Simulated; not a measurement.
Program: an electronic-structure code. Geometries: PBE0-D4/def2-TZVP. ΔE: electronic, gas phase. CCSD(T)/CBS is the MP2 limit (def2-TZVPP, def2-QZVPP) plus CCSD(T) − MP2 in def2-TZVPP, frozen cores. This one scheme is used for every species. DFT in def2-TZVPP. Open shells (•) are unrestricted, without spin–orbit coupling. Elements past krypton have def2 core potentials. For Sn outer-core shells are correlated without core-valence functions, which leaves a few kJ/mol of doubt a bond. Each species was taken in one conformer, which may not be the lowest.

Consider the homolysis of the C–Sn bond: `[CH3][Sn]([OH])([Cl])[Cl]` → `[CH3]`• + `[OH][Sn]([Cl])[Cl]`•.

(1) What is ΔE at CCSD(T)/CBS? (Estimate.)

(2) What do these levels give: CAM-B3LYP-D4, B2PLYP, PBE-QIDH, BHLYP, MP2/def2-TZVPP, MP2/CBS(def2)? (Estimate.)

Largest T1 diagnostic among the species: 0.017.

Results:

(1) Computed: +318.4 kJ/mol.

(2) The calculation gave: CAM-B3LYP-D4 289.3, B2PLYP 285.4, PBE-QIDH 308.4, BHLYP 272.6, MP2/def2-TZVPP 325.1, MP2/CBS(def2) 335.3 kJ/mol.

In def2-TZVPP, CCSD(T) changes the Hartree–Fock value by +100.9 kJ/mol (the triples alone add +8.0 kJ/mol) and MP2 changes it by +117.8 kJ/mol; breaking electron pairs costs correlation energy, which Hartree–Fock lacks. Leaving LDA and LC-ωPBE aside and taking each functional with its dispersion term where it has one, the values, not all of them listed here, spread over 51.4 kJ/mol, from BLYP-D4 to ωB97X-V. LDA lies +61.5 kJ/mol from PBE without D4, its usual overbinding. At CCSD(T), def2-SVP lies −23.2 kJ/mol from the extrapolated value and def2-TZVPP −10.2 kJ/mol: correlation converges slowly with the basis, and small sets miss more of it in the bonded molecule than in its fragments.

Wall-clock times of runs on species here (4 to 9 atoms): BLYP-D4/def2-TZVPP single point (3 runs), 0.4 to 3.1 s each; B3LYP-D4/def2-TZVPP single point (3 runs), 0.45 to 7.5 s each; wB97X-V/def2-TZVPP single point (3 runs), 1.1 to 11 s each; PBE0-D4/def2-TZVP vibrational analysis (3 runs), 3.1 s to 2.9 min each. They ran on 2 to 4 threads of AMD EPYC 7R13 (where recorded). Some hosts were shared with other jobs. The program was a development build.
